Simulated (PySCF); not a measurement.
PySCF input (M06-2X/def2-TZVPD):

```python
from pyscf import gto, scf, dft

mol = gto.M(
    atom='''
    Ga   -0.00000000   -0.00000000   -0.87130525
    Cl    0.00000000    0.00000000    1.58885075
    ''',
    basis='def2-tzvpd',
    charge=-1,
    spin=1,
    symmetry='C2v',
    verbose=4,
)

mf = dft.UKS(mol, xc='m062x').density_fit(auxbasis='def2-universal-jkfit')
mf.grids.level = 4
mf.conv_tol = 1e-9
mf.max_cycle = 100
mf.max_memory = 1500
mf.kernel()
if not mf.converged:
    mf = mf.newton()
    mf.kernel(mf.make_rdm1())
mf.analyze()
```

End of the output:

```
Extra cycle  E= -2385.11845614951  delta_E= -3.32e-11  |g|= 1.66e-06  |ddm|= 1.09e-05
converged SCF energy = -2385.11845614951  <S^2> = 0.75806274  2S+1 = 2.0080466
**** SCF Summaries ****
Total Energy =                       -2385.118456149510621
Nuclear Repulsion Energy =             113.357197736582577
One-electron Energy =                -3557.017648023509537
Two-electron Energy =                 1058.541994137416168
Two-electron Coulomb Energy =         1162.068299016025321
DFT Exchange-Correlation Energy =     -103.526304878609238
HOMO-LUMO gap [eV] =                     2.336142341067903
Wave-function symmetry = B1
alpha occupancy for each irrep:     A1   A2   B1   B2
                                    13    1    6    5
beta  occupancy for each irrep:     A1   A2   B1   B2
                                    13    1    5    5
**** MO energy ****
alpha MO #1 (A1 #1), energy= -374.548917425259 occ= 1
alpha MO #2 (A1 #2), energy= -102.399920430789 occ= 1
alpha MO #3 (A1 #3), energy= -46.4237323268995 occ= 1
alpha MO #4 (B2 #1), energy= -41.1778864032158 occ= 1
alpha MO #5 (B1 #1), energy= -41.177343454897 occ= 1
alpha MO #6 (A1 #4), energy= -41.1767872111974 occ= 1
alpha MO #7 (A1 #5), energy= -9.5625354497753 occ= 1
alpha MO #8 (A1 #6), energy= -7.2819895235265 occ= 1
alpha MO #9 (B1 #2), energy= -7.28114568306142 occ= 1
alpha MO #10 (B2 #2), energy= -7.28104453703571 occ= 1
alpha MO #11 (A1 #7), energy= -5.55073577531768 occ= 1
alpha MO #12 (B2 #3), energy= -3.82371637990274 occ= 1
alpha MO #13 (A1 #8), energy= -3.82007485338507 occ= 1
alpha MO #14 (B1 #3), energy= -3.81992760934971 occ= 1
alpha MO #15 (A1 #9), energy= -0.789694831369703 occ= 1
alpha MO #16 (B2 #4), energy= -0.787957416834077 occ= 1
alpha MO #17 (A2 #1), energy= -0.78584278466556 occ= 1
alpha MO #18 (A1 #10), energy= -0.783837453336377 occ= 1
alpha MO #19 (B1 #4), energy= -0.782577387396735 occ= 1
alpha MO #20 (A1 #11), energy= -0.662727916654866 occ= 1
alpha MO #21 (A1 #12), energy= -0.245469858391875 occ= 1
alpha MO #22 (B1 #5), energy= -0.169964266270025 occ= 1
alpha MO #23 (B2 #5), energy= -0.16807984971641 occ= 1
alpha MO #24 (A1 #13), energy= -0.119276342369588 occ= 1
alpha MO #25 (B1 #6), energy= 0.0286741693005226 occ= 1
alpha MO #26 (B2 #6), energy= 0.139323350380506 occ= 0
alpha MO #27 (A1 #14), energy= 0.148376970910265 occ= 0
alpha MO #28 (A1 #15), energy= 0.1689805043413 occ= 0
alpha MO #29 (B2 #7), energy= 0.195114704349136 occ= 0
alpha MO #30 (A1 #16), energy= 0.198182148624888 occ= 0
alpha MO #31 (B1 #7), energy= 0.201638164091339 occ= 0
alpha MO #32 (A1 #17), energy= 0.223753655723623 occ= 0
alpha MO #33 (A2 #2), energy= 0.228537158134232 occ= 0
alpha MO #34 (B2 #8), energy= 0.245626820361279 occ= 0
alpha MO #35 (B1 #8), energy= 0.247743305006606 occ= 0
alpha MO #36 (A1 #18), energy= 0.275335752943192 occ= 0
alpha MO #37 (A1 #19), energy= 0.341037988415529 occ= 0
alpha MO #38 (A1 #20), energy= 0.393975567353745 occ= 0
alpha MO #39 (A1 #21), energy= 0.401916216329163 occ= 0
alpha MO #40 (A2 #3), energy= 0.403540344095864 occ= 0
alpha MO #41 (B2 #9), energy= 0.428573586204312 occ= 0
alpha MO #42 (B1 #9), energy= 0.431284188673297 occ= 0
alpha MO #43 (A1 #22), energy= 0.467205650161979 occ= 0
alpha MO #44 (A2 #4), energy= 0.467423802784429 occ= 0
alpha MO #45 (B1 #10), energy= 0.479966117466388 occ= 0
alpha MO #46 (B2 #10), energy= 0.4970574731668 occ= 0
alpha MO #47 (A1 #23), energy= 0.500399992819087 occ= 0
alpha MO #48 (B2 #11), energy= 0.526344972009195 occ= 0
alpha MO #49 (B1 #11), energy= 0.530000582271517 occ= 0
alpha MO #50 (A1 #24), energy= 0.601985685284459 occ= 0
alpha MO #51 (A1 #25), energy= 0.607755204597338 occ= 0
alpha MO #52 (B2 #12), energy= 0.719721215707187 occ= 0
alpha MO #53 (B1 #12), energy= 0.722080782411339 occ= 0
alpha MO #54 (A1 #26), energy= 0.825694350478376 occ= 0
alpha MO #55 (B2 #13), energy= 0.861761101080996 occ= 0
alpha MO #56 (B1 #13), energy= 0.862573623490343 occ= 0
alpha MO #57 (A1 #27), energy= 0.866195491566838 occ= 0
alpha MO #58 (A2 #5), energy= 0.866377711194231 occ= 0
alpha MO #59 (A1 #28), energy= 0.98462990451247 occ= 0
alpha MO #60 (A1 #29), energy= 1.08141147906165 occ= 0
alpha MO #61 (A2 #6), energy= 1.08262460335834 occ= 0
alpha MO #62 (B1 #14), energy= 1.09962603285422 occ= 0
alpha MO #63 (B2 #14), energy= 1.10692256593303 occ= 0
alpha MO #64 (B1 #15), energy= 1.11237372348871 occ= 0
alpha MO #65 (A1 #30), energy= 1.1171214371608 occ= 0
alpha MO #66 (B2 #15), energy= 1.11847220359947 occ= 0
alpha MO #67 (A2 #7), energy= 1.13869234143412 occ= 0
alpha MO #68 (A1 #31), energy= 1.1410474616903 occ= 0
alpha MO #69 (A1 #32), energy= 1.23410152836053 occ= 0
alpha MO #70 (B1 #16), energy= 1.26507790572769 occ= 0
alpha MO #71 (B2 #16), energy= 1.27285966052698 occ= 0
alpha MO #72 (A1 #33), energy= 1.43279535182509 occ= 0
alpha MO #73 (A1 #34), energy= 2.18053016346334 occ= 0
alpha MO #74 (A2 #8), energy= 2.18053054176015 occ= 0
alpha MO #75 (B2 #17), energy= 2.22600809831432 occ= 0
alpha MO #76 (B1 #17), energy= 2.2277756118351 occ= 0
alpha MO #77 (A1 #35), energy= 2.24173929287978 occ= 0
alpha MO #78 (B2 #18), energy= 2.35136961836201 occ= 0
alpha MO #79 (B1 #18), energy= 2.35137609492751 occ= 0
alpha MO #80 (A1 #36), energy= 2.35845595981952 occ= 0
alpha MO #81 (A2 #9), energy= 2.3586275272117 occ= 0
alpha MO #82 (B2 #19), energy= 2.39436376703001 occ= 0
alpha MO #83 (B1 #19), energy= 2.39955523155786 occ= 0
alpha MO #84 (B2 #20), energy= 2.52594822052354 occ= 0
alpha MO #85 (B1 #20), energy= 2.5284522625368 occ= 0
alpha MO #86 (A1 #37), energy= 2.54453142222966 occ= 0
alpha MO #87 (A1 #38), energy= 2.56655360020271 occ= 0
alpha MO #88 (A2 #10), energy= 2.56920251693727 occ= 0
alpha MO #89 (A1 #39), energy= 2.61969485819472 occ= 0
alpha MO #90 (B2 #21), energy= 2.68059389438893 occ= 0
alpha MO #91 (B1 #21), energy= 2.68664004474083 occ= 0
alpha MO #92 (A1 #40), energy= 2.83522381972908 occ= 0
alpha MO #93 (B2 #22), energy= 3.50300950107888 occ= 0
alpha MO #94 (B1 #22), energy= 3.50702234118156 occ= 0
alpha MO #95 (A1 #41), energy= 3.93861051926003 occ= 0
alpha MO #96 (A1 #42), energy= 4.66039614224132 occ= 0
alpha MO #97 (B2 #23), energy= 11.0706692683717 occ= 0
alpha MO #98 (B1 #23), energy= 11.0715800838572 occ= 0
alpha MO #99 (A1 #43), energy= 11.296138690782 occ= 0
alpha MO #100 (A1 #44), energy= 25.1195402787049 occ= 0
beta  MO #1 (A1 #1), energy= -374.54801848544 occ= 1
beta  MO #2 (A1 #2), energy= -102.399361962647 occ= 1
```
